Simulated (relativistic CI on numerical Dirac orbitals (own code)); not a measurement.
Rg107+: sensitivity of the levels to the model

Base calculation: Dirac-Coulomb-Breit CI, KLI orbitals optimised for each configuration, model QED, unscaled Slater integrals.

CI space (outside the closed core 1s2): 2s2, 2s 2p, 2p2, 2p 3s, 2p 3p, 2s 3s, 2s 3p, 2s 3d, 2s 4s, 2s 4p, 2s 4d, 2s 4f, 2s 5s, 2s 5p, 3s2, 2s 5d, 2s 5f, 2s 5g, 3s 3p, 3p2. Levels of other configurations are missing.

Variants: (1) P86 correlation estimate; (2) configuration mixing switched off; (3) non-relativistic limit. Shifts of the energy above 2s2 1S_0, in eV, for the lowest level and the first level of each name with at least 55 % of one term (blank where a level changes its place among those of its configuration and J or its character, or is not in the variant):

| Level | Base | Δ(1) | Δ(2) | Δ(3) |
| --- | --- | --- | --- | --- |
| 2s2 1S_0 | 0.0 | 0.0 | 0.0 | 0.0 |
| 2s 2p 3P°_0 | 298.3 | -0.2 | -16.0 | -109.7 |
| 2s 2p 3P°_1 | 336.9 | -0.2 | -16.1 | -148.3 |
| 2p2 3P_0 | 863.2 | -0.4 | -30.3 | -376.3 |
| 2s 2p 3P°_2 | 11273.6 | -0.2 | -17.6 | -11085.1 |
| 2s 2p 1P°_1 | 11440.9 | -0.2 | -17.4 | -11076.9 |
| 2p2 3P_1 | 11732.4 | -0.4 | -17.2 | -11245.4 |
| 2p2 1D_2 | 11741.0 | -0.4 | -17.0 |  |
| 2p2 3P_2 | 22767.2 | -0.4 | -17.5 |  |
| 2p2 1S_0 | 22890.7 | -0.4 | -18.7 | -22211.9 |
| 2s 3s 3S_1 | 30844.2 | +1.1 | -17.0 | -8372.4 |
| 2s 3s 1S_0 | 30925.5 | +1.1 | -12.0 | -8415.4 |
| 2s 3p 3P°_1 | 30973.1 | +1.2 | -14.1 |  |
| 2s 3p 3P°_0 | 30984.4 | +1.2 | -17.8 | -8416.8 |

At this charge energies of transitions that change n are usually good to better than 1 %, and those within a shell (Δn = 0) to a few per cent.

Ionisation energy from the two ground configurations alone: base 52927.8 eV.

LS names give the leading component of a level, which can be under half, so a name can repeat, a term be missing and a line seem to break the LS rules.

Timing: 4 timed runs behind this took 0.22 to 1.2 s of wall time each, on one thread (processor not recorded).
